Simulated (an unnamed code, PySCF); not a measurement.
Molecule: AlH (charge 0, singlet). 
Geometry from a B3LYP-D3(BJ)/def2-TZVP (unnamed code) optimisation:
```
Al
H 1 1.6619
```
Charge 0, spin multiplicity 1.

Wanted: vertical ionisation energy (to the doublet state of charge +1; each state is the SCF solution reached for its spin; for the singlet the Hartree-Fock reference is unstable and T1 is 0.014), in eV. Correlated levels leave the core frozen; radicals and triplets are spin-unrestricted; no spin-orbit term is included. No relativistic terms. Basis-set limits of correlation are two-point, X^-3; Hartree-Fock from the larger set.

```tsv
level	program	vertical ionisation energy (eV)
HF/def2-TZVPPD	unnamed code	7.25
M06-2X/def2-TZVPD	PySCF	8.13
wB97M-V/def2-TZVPD	unnamed code	8.20
MP2/def2-TZVPPD	unnamed code	8.05
```

Estimate the value at CCSD(T)/CBS(aug-cc-pV(T+d)Z,aug-cc-pV(Q+d)Z) as computed with the unnamed code.

8.30 eV
